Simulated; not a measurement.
The numbers below are computed, except where a source is named.
All-electron atom: Fm in [Rn] 5f12 7s2.

Code: a radial shooting solver on a logarithmic mesh with Libxc functionals. Model: scalar-relativistic Kohn-Sham, LDA (Slater exchange, Perdew-Wang correlation), spin-unpolarised, spherical densities, point nucleus.

Energy parts (eV):
| part | energy |
|---|---|
| total | -944694.06 |
| kinetic | 1160634.10 |
| electron-nucleus | -2438176.54 |
| Hartree | 347389.49 |
| exchange-correlation | -14541.11 |

Orbitals (lengths in bohr, moments of r in powers of bohr; <r^-3> diverges for s and p1/2; r(90%) holds 90 % of the orbital's charge):
orbital  occ.  eigenvalue (eV)  <r^-3>  r(90%)      <r^2>
1s          2        -142889.7       -  0.0224  0.0002040
2s          2        -27609.82       -  0.0788   0.003016
2p          6        -22139.12   68380  0.0789   0.002846
3s          2        -7149.424       -   0.191    0.01939
3p          6        -5661.788   17150   0.204    0.02163
3d         10        -4546.185    1750   0.193    0.01815
4s          2        -1904.794       -   0.399    0.08794
4p          6        -1421.326    4713   0.440     0.1055
4d         10        -996.6451   445.3   0.465     0.1141
4f         14        -566.7933   102.7   0.467     0.1078
5s          2        -437.5164       -   0.797     0.3576
5p          6        -282.0741    1225   0.913     0.4642
5d         10        -136.5055   97.03    1.08     0.6275
5f         12          -5.1336   11.32    1.83      1.600
6s          2         -60.3628       -    1.78      1.748
6p          6         -25.1317   176.3    2.35      2.942
7s          2          -4.2573       -    5.65      16.43

The highest occupied level is 7s at -4.257 eV. The density falls to 0.001 e/bohr^3 at r = 4.98 bohr.

The run behind this took 0.3 s of wall time on one thread (processor not recorded).
